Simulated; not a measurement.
The numbers below are computed, except where a source is named.
All-electron atom: neutral gold in [Xe] 4f14 5d10 7s1 (not the ground configuration).

Level of theory: scalar-relativistic Kohn-Sham, BLYP, spin-polarised, spherical densities, point nucleus; open shells are filled with parallel spins first (spin-orbit coupling, left out, can overturn this in heavy ions) (a radial shooting solver on a logarithmic mesh with Libxc functionals).

Energy parts (hartree):
total: -19012.6323
kinetic: 21279.5386
electron-nucleus: -47300.8934
Hartree: 7371.8478
exchange-correlation: -363.1252

Orbitals (lengths in bohr, moments of r in powers of bohr; r(max) is where P^2 peaks):
orbital,occ.,eigenvalue (hartree),<r^4>,r(max),<1/r>
1s up,1,-2969.386,4.241e-07,0.01041,95.83
1s down,1,-2969.386,4.241e-07,0.01041,95.83
2s up,1,-524.0497,0.00006218,0.06016,22.46
2s down,1,-524.0497,0.00006218,0.06016,22.46
2p up,3,-453.0072,0.00005050,0.04981,19.97
2p down,3,-453.0072,0.00005050,0.04981,19.97
3s up,1,-123.8107,0.002249,0.1696,8.326
3s down,1,-123.8107,0.002249,0.1696,8.326
3p up,3,-103.2108,0.002474,0.1690,7.592
3p down,3,-103.2107,0.002474,0.1690,7.592
3d up,5,-81.22394,0.001901,0.1376,7.146
3d down,5,-81.22390,0.001901,0.1376,7.146
4s up,1,-26.99702,0.05045,0.3826,3.568
4s down,1,-26.99694,0.05045,0.3826,3.568
4p up,3,-20.24387,0.06755,0.4028,3.221
4p down,3,-20.24379,0.06754,0.4028,3.221
4d up,5,-12.14308,0.09359,0.4103,2.886
4d down,5,-12.14298,0.09359,0.4103,2.886
5s up,1,-4.15635,1.354,0.8474,1.461
5s down,1,-4.15608,1.354,0.8474,1.461
4f up,7,-3.15019,0.1878,0.3754,2.462
4f down,7,-3.15008,0.1878,0.3754,2.462
5p up,3,-2.36955,2.590,0.9526,1.237
5p down,3,-2.36919,2.589,0.9526,1.237
5d up,5,-0.42097,17.48,1.215,0.8369
5d down,5,-0.42044,17.83,1.215,0.8362
6s down,0,-0.35328,107.4,2.255,0.4720
6s up,0,-0.35116,104.5,2.249,0.4762
6p down,0,-0.12540,513.6,3.119,0.3240
6p up,0,-0.12098,745.9,3.084,0.3130
7s up,1,-0.05598,7506,7.123,0.1496

The highest occupied level is 7s up at -1.523 eV. The configuration is held as typed, so some empty levels lie below it. Spin moment in Bohr magnetons: 1. The density falls to 0.001 e/bohr^3 at r = 3.83 bohr.

Time and hardware: the run behind this took 0.42 s of wall time on one thread of Intel Xeon Platinum 8559C. The host was shared with other jobs, which can slow a run.
